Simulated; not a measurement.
System: AlH$_{3}$, charge 0, triplet. This triplet is an excited state, 2.9 eV above the singlet at CCSD(T)/cc-pV(5+d)Z. In this triplet minimum two of the hydrogens have paired into a stretched H2 unit bound to AlH, so it is an AlH·H2 complex and not planar alane with three equal Al–H bonds.
B3LYP-D3(BJ)/def2-TZVP minimum from the program:
```xyz
4

Al    -0.0999    -0.1304     0.1604
H      1.2990     0.2345     0.8184
H     -0.1687     1.0685    -1.2813
H      0.1679     0.3922    -1.6217
```
Charge 0, spin multiplicity 3.

Total energies in cc-pV(Q+d)Z, 6 correlated electrons, 5 frozen orbitals. Open shells are spin-unrestricted; no spin-orbit coupling. Correlated methods leave the cores frozen. No relativity. The spin of H3Al (parent SMILES [AlH3], triplet) was assumed, and the state is the lowest solution found for it.

| method | program | energy (Eh) | minus CCSDT(Q) (mEh) |
|---|---|---|---|
| HF | unnamed code | -243.55606 | 111.40 |
| MP2 | unnamed code | -243.64383 | 23.62 |
| CCSD | unnamed code | -243.66406 | 3.40 |
| CCSD(T) | unnamed code | -243.66670 | 0.75 |
| CCSDT(Q) | unnamed code | -243.66745 | 0.00 |

Rough core times of the program's runs on a shared machine: CCSD(T) 30 s, CCSDT(Q) 30 min.
